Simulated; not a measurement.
Reactions of GeH6N2, SMILES `[NH2][GeH2][NH2]`.

Isolated molecules relaxed with PBE0-D4/def2-TZVP; ΔE leaves out vibrations. CCSD(T)/CBS adds triple-zeta CCSD(T) − MP2 to the extrapolated MP2 energy (def2 sets, frozen cores). This one scheme is used for every species, atoms too. DFT in def2-TZVPP. No spin–orbit coupling; open shells (•) take unrestricted orbitals. For Ge, Se outer-core shells are correlated without core-valence functions, so the limit isn't a true one: a few kJ/mol of doubt a bond, and 10 to 20 or more in all where bonds break to atoms. Scalar relativity is left out up to krypton. One conformer a species, not always the lowest.

```tsv
reaction	HF/CBS(def2) (kJ/mol)	CCSD/CBS(def2) (kJ/mol)	PBE0-D4 (kJ/mol)	CCSD(T)/CBS(def2) (kJ/mol)
`[NH2][GeH2][NH2]` → `[NH2][GeH]` + NH₃	88	90	94	91
`[NH2][GeH2][NH2]` + `C=O` → `[NH2][GeH2][CH]=O` + NH₃	46	35	27	33
`[NH2][GeH2][NH2]` + `[NH2][Al]([OH])[CH2][SiH3]` → `[NH2][GeH2][CH2][SiH3]` + `[NH2][Al]([NH2])[OH]`	-52	-55	-48	-54
`[NH2][GeH2][NH2]` + `N[SiH](O)F` → `[NH2][GeH2][O][SiH](N)F` + NH₃	-51	-50	-50	-51
`[NH2][GeH2][NH2]` + `N[SiH2][S][GeH3]` → `N[SiH2][S][GeH2][NH2]` + `[NH2][GeH3]`	6	1	-4	-1
`[NH2][GeH2][NH2]` + H• → `[NH][GeH2][NH2]`• + H₂	9	28	34	33
`[NH2][GeH2][NH2]` + HCl → `[NH2][GeH2][Cl]` + NH₃	-85	-77	-83	-77
`[NH2][GeH2][NH2]` + `BCC(C)C` → `B[CH2][GeH2][NH2]` + `CC(C)N`	37	25	19	23
`[NH2][GeH2][NH2]` + `N=C[SiH2]N` → `[NH2][GeH]([NH2])[NH2]` + `N=C[SiH3]`	33	30	32	29
`[NH2][GeH2][NH2]` + `[SiH3]CC[SeH]` → `[NH2][GeH2][CH2][SiH3]` + `NC[SeH]`	56	50	45	49
```

Largest T1 diagnostic: 0.015, for `C=O`.

Wall-clock times of runs on species here (2 to 16 atoms): PBE0-D4/def2-TZVPP single point (25 runs), 0.05 to 11 s each on 2 to 4 threads, plus one NVIDIA H100 GPU for 2 of the runs; PBE0-D4/def2-TZVP vibrational analysis (19 runs), 0.15 s to 6.4 min each on 2 to 4 threads. They ran on various AMD EPYC, Arm Neoverse and Intel Xeon processors (where recorded). Some hosts and some GPUs were shared, and the program was a development build.
